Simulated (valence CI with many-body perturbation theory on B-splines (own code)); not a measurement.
**Missing levels of No XCVI**

Method: configuration interaction combined with many-body perturbation theory (CI+MBPT): five valence electrons over a frozen Dirac-Fock core [He], a basis of 11 s, 11 p, 10 d, 8 f, 5 g, 2 h functions for each j, with the one-electron correlation potential Σ1, the two-electron term Σ2, the three-electron term Σ3, Breit, model QED; selected CI, second order for the rest, scaled by the run's own slope (own B-spline code, finite nucleus).

No measured spectrum was set against this ion. As an estimate, large intervals hold to a few tenths of a per cent, small ones and those within an open d or f shell to about a per cent. Among the levels kept, up to 7100 cm⁻¹ of a level comes from second order outside the variational space, and about a tenth of that is noise between levels of different J, which matters for small intervals.

| Level | E (× 10³ cm⁻¹) |
| --- | --- |
| (2s^2 2p1/2^2 2p3/2) J=3/2 | 0.00 |
| (2s^2 2p1/2 2p3/2^2) J=3/2 | 53847 |
| (2s^2 2p1/2 2p3/2^2) J=5/2 | 53985 |
| (2s^2 2p1/2 2p3/2^2) J=1/2 | ? |
| (2s 2p1/2^2 2p3/2^2) J=5/2 | 58600 |
| (2s 2p1/2^2 2p3/2^2) J=1/2 | 59995 |
| (2s 2p1/2^2 2p3/2^2) J=3/2 | ? |
| (2s^2 2p3/2^3) J=3/2 | 108880 |
| (2s 2p1/2 2p3/2^3) J=3/2 [a] | 112920 |
| (2s 2p1/2 2p3/2^3) J=5/2 | ? |
| (2s 2p1/2 2p3/2^3) J=1/2 | ? |
| (2s 2p1/2 2p3/2^3) J=3/2 [b] | 114270 |
| (2p1/2^2 2p3/2^3) J=3/2 | 119520 |
| (2s^2 2p1/2^2 3s) J=1/2 | ? |
| (2s^2 2p1/2^2 3p1/2) J=1/2 | 132760 |
| (2s^2 2p1/2^2 3p3/2) J=3/2 | 148770 |
| (2s^2 2p1/2^2 3d3/2) J=3/2 | ? |
| (2s^2 2p1/2^2 3d5/2) J=5/2 | 153380 |
| (2s 2p3/2^4) J=1/2 | 168610 |
| (2p1/2 2p3/2^4) J=1/2 | 173880 |

Levels are named by their leading jj configuration (3d3/2^4 stands for four electrons in 3d with j = 3/2), which in mixed levels can hold well under half, so a name can repeat and another be missing. Letters in brackets count levels of one name in rising energy.

Problem. The levels stand in rising order. What does the calculation give for the missing energies?

Solution. (2s^2 2p1/2 2p3/2^2) J=1/2 54754; (2s 2p1/2^2 2p3/2^2) J=3/2 60011; (2s 2p1/2 2p3/2^3) J=5/2 113250; (2s 2p1/2 2p3/2^3) J=1/2 114270; (2s^2 2p1/2^2 3s) J=1/2 131310; (2s^2 2p1/2^2 3d3/2) J=3/2 149820.

Run time: the calculation behind this needed 2 min of wall time on one thread of Arm Neoverse V1. The host was shared with other jobs.
